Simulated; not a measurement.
Program: an electronic-structure code.

Input file:

```yaml
crystal:
  periodic: [false, false, false]
  atoms:
    - { symbol: Zr, position_ang: [-0.015599, -0.019252, 0.017481] }
    - { symbol: Cl, position_ang: [-0.003822, -0.052778, 2.35248] }
    - { symbol: F, position_ang: [1.773514, 0.028461, -0.607624] }
    - { symbol: F, position_ang: [-0.875203, 1.507787, -0.679236] }
    - { symbol: Cl, position_ang: [-1.118025, -1.903522, -0.739554] }
basis:
  gaussian: { orbitals: def2-SVP }
hamiltonian:
  xc: pbe
md:
  timestep: 1.0
  n_steps: 25
  ensemble: nve
  temperature: 1000.0
  initial_velocities: maxwell_boltzmann
  seed: 466736
  friction: 0.02
  temperature_schedule: [{ n_steps: 10, end_temperature: 100.0 }]
```

Command:

```bash
$ dft run input.yaml --threads 1 --pin off --max-ram 2048MiB --backend cpu --events-out ev --progress --plain --runs-dir out
```

Problem. What happens when this is run?

Solution. The input was rejected before any iteration.

```
Error: invalid value for `md.friction`: only applies to ensemble: nvt_langevin or npt_langevin — drop it or switch ensemble
```

Run time: the PBE/def2-SVP dynamics run behind this (5 atoms in its input) lasted 0.02 s of wall time on one thread of Arm Neoverse V2. The host was shared, so the time is rough. The program was a development build.
